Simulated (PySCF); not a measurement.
H₄Al₂F₂O₄, singlet, geometry from GFN2-xTB (such geometries of metal compounds can be far from the true shape), with bond 5-4 at 1.6 times its length; PBE/STO-3G (PySCF).

Input for PySCF:
```python
from pyscf import gto, scf, dft

mol = gto.M(
    atom='''
Al    1.35802016    0.01634405   -0.02034823
Al   -1.35802016   -0.01634405    0.02034823
F    -0.01434739    1.19837546    0.00502590
O     2.07830970    0.01884421    1.43971609
H     2.53986916    0.01835773    2.87332143
O     2.09992097    0.03132440   -1.47436273
H     2.17978210    0.03621964   -2.41360397
F     0.01434739   -1.19837546   -0.00502590
O    -2.09992097   -0.03132440    1.47436273
H    -2.17978210   -0.03621964    2.41360397
O    -2.07830970   -0.01884421   -1.43971609
H    -2.36678436   -0.01854016   -2.33571943
''',
    basis='sto-3g',
    verbose=4,
)

mf = dft.RKS(mol)
mf.xc = 'pbe'
mf.init_guess = 'mod_huckel'
mf.kernel()
```

It wrote (shortened):

```
PySCF version 2.14.0

[INPUT] verbose = 4
[INPUT] num. atoms = 12
[INPUT] num. electrons = 80
[INPUT] charge = 0
[INPUT] spin (= nelec alpha-beta = 2S) = 0
[INPUT] symmetry False subgroup None
[INPUT] Mole.unit = angstrom
[INPUT] Symbol           X                Y                Z      unit          X                Y                Z       unit  Magmom
[...]
nuclear repulsion = 597.246795484643
number of shells = 32
number of NR pGTOs = 156
number of NR cGTOs = 52
basis = sto-3g
ecp = {}

******** <class 'pyscf.dft.rks.RKS'> ********
method = RKS
initial guess = mod_huckel
damping factor = 0
level_shift factor = 0
DIIS = <class 'pyscf.scf.diis.CDIIS'>
diis_start_cycle = 1
diis_space = 8
diis_damp = 0
SCF conv_tol = 1e-09
SCF conv_tol_grad = None
SCF max_cycles = 50
direct_scf = True
direct_scf_tol = 1e-13
XC library pyscf.dft.libxc version 7.1.2
    S. Lehtola, C. Steigemann, M. J. T. Oliveira, and M. A. L. Marques,  SoftwareX 7, 1–5 (2018)
XC functionals = pbe
    J. P. Perdew, K. Burke, and M. Ernzerhof,  Phys. Rev. Lett. 77, 3865 (1996)
    J. P. Perdew, K. Burke, and M. Ernzerhof,  Phys. Rev. Lett. 78, 1396 (1997)
    J. P. Perdew, K. Burke, and M. Ernzerhof,  Phys. Rev. Lett. 77, 3865 (1996)
    J. P. Perdew, K. Burke, and M. Ernzerhof,  Phys. Rev. Lett. 78, 1396 (1997)
radial grids:
    Treutler-Ahlrichs [JCP 102, 346 (1995); DOI:10.1063/1.469408] (M4) radial grids

becke partition: Becke, JCP 88, 2547 (1988); DOI:10.1063/1.454033
pruning grids: <function nwchem_prune>
grids dens level: 3
symmetrized grids: False
atomic radii adjust function: <function treutler_atomic_radii_adjust>
small_rho_cutoff = 0
Set gradient conv threshold to 3.16228e-05
Initial guess from on-the-fly Huckel, doi:10.1021/acs.jctc.8b01089,
employing the updated GWH rule from doi:10.1021/ja00480a005.
Spherically averaged atomic HF for {'Al', 'F', 'H', 'O'}

******** <class 'pyscf.scf.atom_hf.AtomSphAverageRHF'> ********
method = AtomSphAverageRHF
initial guess = minao
damping factor = 0
level_shift factor = 0
DIIS = <class 'pyscf.scf.diis.CDIIS'>
diis_start_cycle = 1
diis_space = 8
diis_damp = 0
SCF conv_tol = 1e-09
SCF conv_tol_grad = None
SCF max_cycles = 50
direct_scf = True
direct_scf_tol = 1e-13
atom = Al
Set gradient conv threshold to 3.16228e-05
Initial guess from minao.
init E= -238.575141485232
cycle= 1 E= -238.685893897757  delta_E= -0.111  |g|=    0  |ddm|= 0.214
cycle= 2 E= -238.686313973982  delta_E= -0.00042  |g|=    0  |ddm|= 0.0241
cycle= 3 E= -238.686313974697  delta_E= -7.14e-10  |g|=    0  |ddm|= 3.14e-05
Extra cycle  E= -238.686313974697  delta_E= 5.68e-14  |g|=    0  |ddm|= 4.18e-08
Atomic HF for atom  Al  converged. SCF energy = -238.686313974697

******** <class 'pyscf.scf.atom_hf.AtomSphAverageRHF'> ********
method = AtomSphAverageRHF
initial guess = minao
damping factor = 0
level_shift factor = 0
DIIS = <class 'pyscf.scf.diis.CDIIS'>
diis_start_cycle = 1
diis_space = 8
diis_damp = 0
SCF conv_tol = 1e-09
SCF conv_tol_grad = None
SCF max_cycles = 50
direct_scf = True
direct_scf_tol = 1e-13
atom = F
Set gradient conv threshold to 3.16228e-05
Initial guess from minao.
init E= -97.5048923082741
cycle= 1 E= -97.6156829230138  delta_E= -0.111  |g|=    0  |ddm|= 0.104
cycle= 2 E= -97.6156829230138  delta_E= 2.84e-14  |g|=    0  |ddm|= 9.42e-16
Extra cycle  E= -97.6156829230138  delta_E=    0  |g|=    0  |ddm|=    0
Atomic HF for atom  F  converged. SCF energy = -97.6156829230138

******** <class 'pyscf.scf.atom_hf.AtomSphAverageRHF'> ********
method = AtomSphAverageRHF
initial guess = minao
damping factor = 0
level_shift factor = 0
DIIS = <class 'pyscf.scf.diis.CDIIS'>
diis_start_cycle = 1
diis_space = 8
diis_damp = 0
SCF conv_tol = 1e-09
SCF conv_tol_grad = None
SCF max_cycles = 50
direct_scf = True
direct_scf_tol = 1e-13
atom = O
Set gradient conv threshold to 3.16228e-05
Initial guess from minao.
init E= -73.1764948007123
cycle= 1 E= -73.2331923193787  delta_E= -0.0567  |g|=    0  |ddm|= 0.0752
cycle= 2 E= -73.2331923193787  delta_E=    0  |g|=    0  |ddm|= 9.02e-16
Extra cycle  E= -73.2331923193787  delta_E=    0  |g|=    0  |ddm|=    0
Atomic HF for atom  O  converged. SCF energy = -73.2331923193787

******** 1 electron system ********
Atomic HF for atom  H  converged. SCF energy = -0.466581849557275

[...]
tot grids = 162448
init E= -965.047422732451
[...]
cycle= 1 E= -969.837344180652  delta_E= -4.79  |g|=  3.2  |ddm|= 10.6
[...]
cycle= 2 E= -944.010599068409  delta_E= 25.8  |g|= 5.55  |ddm|= 13.4
[...]
cycle= 3 E= -969.845138084281  delta_E= -25.8  |g|= 3.39  |ddm|= 12.3
[...]
cycle= 4 E= -973.646161456956  delta_E= -3.8  |g|= 1.11  |ddm|= 6.28

WARN: HOMO 0.0835786588107475 == LUMO 0.0840349341665297

cycle= 5 E= -973.691866312465  delta_E= -0.0457  |g|= 0.88  |ddm|=  3.2
[...]
cycle= 6 E= -974.001174656358  delta_E= -0.309  |g|= 0.584  |ddm|= 2.93
[...]
cycle= 7 E= -974.156595260765  delta_E= -0.155  |g|= 0.14  |ddm|= 0.82
[...]
cycle= 8 E= -974.160406248142  delta_E= -0.00381  |g|= 0.0973  |ddm|= 0.724
[...]
cycle= 9 E= -974.166534172236  delta_E= -0.00613  |g|= 0.0289  |ddm|= 0.406
[...]
cycle= 10 E= -974.166855736705  delta_E= -0.000322  |g|= 0.0105  |ddm|= 0.111
[...]
cycle= 11 E= -974.166934493167  delta_E= -7.88e-05  |g|= 0.00196  |ddm|= 0.0572
[...]
cycle= 12 E= -974.166935693059  delta_E= -1.2e-06  |g|= 0.00115  |ddm|= 0.00737
[...]
cycle= 13 E= -974.166936333479  delta_E= -6.4e-07  |g|= 0.000219  |ddm|= 0.00188
[...]
cycle= 14 E= -974.166936362226  delta_E= -2.87e-08  |g|= 5.17e-05  |ddm|= 0.00128
[...]
cycle= 15 E= -974.166936365143  delta_E= -2.92e-09  |g|= 1.96e-05  |ddm|= 0.000522
[...]
cycle= 16 E= -974.166936365763  delta_E= -6.2e-10  |g|= 1.25e-06  |ddm|= 0.000167
[...]
Extra cycle  E= -974.166936365759  delta_E= 3.87e-12  |g|= 1.89e-06  |ddm|= 7.1e-06
converged SCF energy = -974.166936365759
```
